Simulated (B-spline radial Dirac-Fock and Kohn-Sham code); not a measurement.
**Auger decay of the N4 hole in No⁷⁺**

System: nobelium as No⁷⁺, configuration [Rn] 5f9.

These are calculated numbers from a B-spline atomic structure program; the model is independent-particle radiative and Coulomb Auger rates from relativistic LDA hole-state orbitals, with Dirac-Fock energies. Kinetic energies are configuration averages from the vacuum level; the two-hole energies are estimated from single-hole states.

```csv
transition,kinetic energy (eV),width (meV),share (%)
N4-N6O3,52.33,902,16.3
N4-N6O4,187.0,917,16.6
N4-N6O5,204.1,958,17.3
N4-N7O4,206.9,959,17.3
N4-N6P1,305.2,202,3.7
N4-N6P2,338.9,170,3.1
N4-O1O4,342.9,85.2,1.5
N4-N6O6,356.0,77.0,1.4
N4-N6O7,358.9,76.1,1.4
N4-N6P3,364.4,167,3.0
N4-O2O4,434.2,65.1,1.2
N4-O3O4,543.0,130,2.4
N4-O4O4,676.5,89.5,1.6
N4-O4O5,693.2,173,3.1
N4-O4O6,844.5,74.3,1.3
N4-O4O7,846.6,103,1.9
```

Coster-Kronig rates are the weakest part of this model and often come out 1.5 to 2.5 times too large. The listed channels hold 93 % of the non-radiative rate. Summed by principal shells, of 5.54 eV in all: NNO 72.4 %, NOO 15.9 %, NNP 10.3 %, NOP 1.4 %.
